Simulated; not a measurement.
Values are calculated unless marked as measured or tabulated.
All-electron atom: Np+ in [Rn] 5f5 7s1 (not the ground configuration). Level of theory: scalar-relativistic Kohn-Sham, PBEsol, spin-unpolarised, spherical densities, point nucleus (a radial shooting solver on a logarithmic mesh with Libxc functionals).

X-ray form factor f0, the Fourier transform of the density (f0(0) = 92):

sin(theta)/lambda (1/angstrom)  f0 (electrons)
0.05                                    90.677
0.1                                     87.299
0.15                                    82.931
0.2                                     78.287
0.25                                    73.735
0.3                                     69.469
0.4                                     62.052
0.5                                     55.942
0.6                                     50.752
0.8                                     42.318
1                                       35.889
1.25                                    29.684
1.5                                     24.733
2                                       17.901

The run behind this took 0.22 s (wall time) on one thread (processor not recorded).
